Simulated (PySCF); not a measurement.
H₁₂CrO₆, charge +3, quartet, at a GFN2-xTB geometry (such geometries of metal compounds can be far from the true shape).

PySCF was given this input:
```python
from pyscf import gto, scf, dft

mol = gto.M(
    atom='''
Cr   -0.00000000   -0.00000000    0.00000000
O    -0.71544604    1.71988388   -0.95132633
H    -1.52589161    1.80332323   -1.48417254
H    -0.30737678    2.60372997   -0.95351863
O     1.64275972    1.07908079    0.71540933
H     1.70452027    1.56887622    1.55445361
H     2.50490896    1.19617468    0.27872071
O     1.07905646   -0.50246339   -1.71989914
H     1.64783484   -1.28162020   -1.85072364
H     1.11715370   -0.00589863   -2.55636868
O    -1.07905646    0.50246339    1.71989914
H    -1.64783484    1.28162020    1.85072364
H    -1.11715370    0.00589863    2.55636868
O    -1.64275972   -1.07908079   -0.71540933
H    -1.70452027   -1.56887622   -1.55445361
H    -2.50490896   -1.19617468   -0.27872071
O     0.71544604   -1.71988388    0.95132633
H     0.30737678   -2.60372997    0.95351863
H     1.52589161   -1.80332323    1.48417254
''',
    basis='6-31g',
    charge=3,
    spin=3,
    verbose=4,
)

mf = dft.UKS(mol)
mf.xc = 'pbe0'
mf = mf.density_fit(auxbasis='def2-universal-jkfit')
mf.kernel()
```

Question: What does this run give for the nuclear repulsion energy, number of basis functions, Mulliken (on the basis functions themselves) charges in atom order, HOMO energy, <S^2>, total energy?

Answer: 
```
Quantity                                                                                                                                                                                                                                                Result
------------------------------------------------------------------  ------------------------------------------------------------------------------------------------------------------------------------------------------------------------------------------
nuclear repulsion energy                                                                                                                                                                                                                           639.3825 Eh
number of basis functions                                                                                                                                                                                                                                  105
Mulliken (on the basis functions themselves) charges in atom order  Cr1 1.52, O2 -0.80, H3 0.52, H4 0.52, O5 -0.80, H6 0.52, H7 0.52, O8 -0.80, H9 0.52, H10 0.52, O11 -0.80, H12 0.52, H13 0.52, O14 -0.80, H15 0.52, H16 0.52, O17 -0.80, H18 0.52, H19 0.52
HOMO energy                                                                                                                                                                                                                                          -22.91 eV
<S^2>                                                                                                                                                                                                                                                    3.764
total energy                                                                                                                                                                                                                                     -1501.1407 Eh
```

These values belong to the state on which the SCF converged, which isn't shown to be the lowest.

Question: Roughly what does it cost on one core?

Answer: roughly 24 core-seconds.
